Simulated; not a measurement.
A relaxation, step by step

CH$_{5}$BrOSi, singlet, PBE0-D4/def2-TZVP. Settings:

```yaml
hamiltonian: {xc: pbe0, dispersion: d4}
relax: {f_tol: 0.005, max_steps: 200}
```

Start, a step off a saddle point along its unstable mode:

```
9
angstrom
Si -0.6960 0.8179 0.1729
Br 1.3452 -0.7840 -2.5025
O -0.3752 1.2453 -1.2791
H 0.3884 0.3672 -1.8645
H -1.7815 1.4938 0.8763
C 0.1638 -0.5705 1.0080
H 1.1735 -0.7095 0.6228
H -0.3863 -1.4910 0.8744
H 0.1682 -0.3692 2.0919
```

```
               step  energy less the last (meV)  largest force component (eV/Å)
                  1                        61.3                           0.798
                  2                        29.3                           0.371
                  3                        21.0                           0.269
                  4                        15.9                           0.185
 5 (rejected trial)                        23.1                           0.319
                  6                        13.1                           0.111
                  7                         8.1                           0.113
 8 (rejected trial)                         8.4                           0.336
                  9                         5.6                           0.110
                 10                         2.6                           0.037
11 (rejected trial)                         3.7                           0.132
12 (rejected trial)                         3.6                           0.155
                 13                         2.0                           0.018
                 14                         1.5                           0.062
                 15                         1.1                           0.045
                 16                         0.7                           0.023
                 17                         0.6                           0.090
                 18                         0.2                           0.021
                 19                         0.1                           0.010
                 20                         0.0                           0.006
                 21                         0.0                           0.007
                 22                         0.0                           0.006
                 23                         0.0                           0.006
                 24                         0.0                           0.004
```

Step 2, positions (Å) and forces (eV/Å):

| atom | x | y | z | Fx | Fy | Fz |
| --- | --- | --- | --- | --- | --- | --- |
| Si1 | -0.719 | 0.777 | 0.145 | 0.371 | 0.086 | -0.245 |
| Br2 | 1.344 | -0.779 | -2.484 | -0.002 | 0.006 | 0.028 |
| O3 | -0.377 | 1.241 | -1.288 | -0.208 | -0.090 | 0.287 |
| H4 | 0.410 | 0.398 | -1.894 | 0.066 | -0.008 | -0.099 |
| H5 | -1.762 | 1.506 | 0.891 | -0.096 | 0.005 | 0.016 |
| C6 | 0.155 | -0.572 | 1.026 | -0.100 | 0.179 | 0.291 |
| H7 | 1.155 | -0.703 | 0.613 | -0.002 | -0.022 | -0.064 |
| H8 | -0.395 | -1.504 | 0.888 | -0.040 | -0.149 | -0.061 |
| H9 | 0.190 | -0.366 | 2.104 | 0.011 | -0.008 | -0.153 |

Step 6, positions (Å) and forces (eV/Å):

```csv
atom,x,y,z,Fx,Fy,Fz
Si1,-0.716,0.775,0.148,-0.057,0.030,0.090
Br2,1.474,-0.683,-2.438,0.019,-0.006,-0.032
O3,-0.463,1.190,-1.308,-0.011,0.044,-0.111
H4,0.422,0.393,-1.924,0.043,-0.021,-0.023
H5,-1.742,1.517,0.913,-0.011,0.003,0.022
C6,0.139,-0.579,1.025,0.019,-0.060,0.054
H7,1.078,-0.814,0.520,-0.005,0.007,0.001
H8,-0.492,-1.475,0.989,-0.005,0.010,0.009
H9,0.299,-0.325,2.076,0.007,-0.006,-0.010
```

Step 7, positions (Å) and forces (eV/Å):

```csv
atom,x,y,z,Fx,Fy,Fz
Si1,-0.729,0.772,0.152,-0.018,0.078,-0.083
Br2,1.546,-0.624,-2.469,-0.037,0.039,0.013
O3,-0.503,1.167,-1.316,0.012,-0.059,0.097
H4,0.454,0.373,-1.948,0.046,-0.026,-0.044
H5,-1.737,1.524,0.935,0.004,-0.012,0.008
C6,0.129,-0.585,1.033,-0.021,-0.113,0.010
H7,1.035,-0.869,0.487,-0.089,0.027,0.074
H8,-0.545,-1.455,1.057,0.102,0.100,0.020
H9,0.349,-0.303,2.068,0.001,-0.034,-0.095
```

Last step (24):

```csv
atom,x (Å),y (Å),z (Å)
Si1,-0.7708,0.7414,0.1474
Br2,1.6689,-0.4999,-2.5259
O3,-0.4912,1.1701,-1.2960
H4,0.5614,0.4035,-1.9873
H5,-1.8112,1.4525,0.9272
C6,0.0860,-0.6126,1.0391
H7,0.8315,-1.0770,0.3913
H8,-0.6427,-1.3613,1.3657
H9,0.5682,-0.2167,1.9386
```

The run took about 2.4 min on 4 CPU threads of an Intel Xeon (shared host).
